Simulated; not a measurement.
CH7BSi2 (`[SiH3]C1B[SiH2]1`). The species carries charge 0 and has multiplicity 1.

Z-matrix (Å, degrees):
```
Si
C 1 1.871
H 1 1.486 2 110.4
H 1 1.488 2 109.4 3 119.5
H 1 1.485 2 110.7 3 -121.2
B 2 1.510 1 118.3 3 153.6
Si 2 1.919 1 104.4 3 81.5
H 2 1.093 1 106.9 3 -64.3
H 6 1.187 2 137.5 1 108.3
H 7 1.481 2 111.5 1 -6.4
H 7 1.484 2 119.5 1 -139.5
```

**Question.** List the harmonic frequencies (cm⁻¹, unscaled) at PBE0-D4/def2-TZVP. (Estimate.)

**Answer.** Computed: 106, 152, 202, 414, 503, 548, 561, 609, 655, 691, 722, 778, 826, 896, 925, 944, 953, 959, 991, 1162, 2214, 2225, 2231, 2233, 2255, 2701, 3098.

**Question.** Is this a minimum?

**Answer.** Yes, all 27 modes are real.

**Question.** Give the ideal-gas thermochemistry at 298.15 K and 1 bar (rigid rotor, harmonic oscillator; point group C1, symmetry number 1).

**Answer.** Zero-point energy 182.7 kJ/mol; H(298) − E = 202.6 kJ/mol; entropy 328.9 J/(mol·K), of which translation 164.4, rotation 108.8, vibration 55.7; G(298) − E = 104.5 kJ/mol.

Wall times of runs on this molecule (11 atoms): PBE0-D4/def2-TZVP relaxation, 72 s; PBE0-D4/def2-TZVP vibrational analysis, 4 min. They ran on 2 threads of Arm Neoverse V1. The hosts were shared, so the times are rough. The program was a development build.
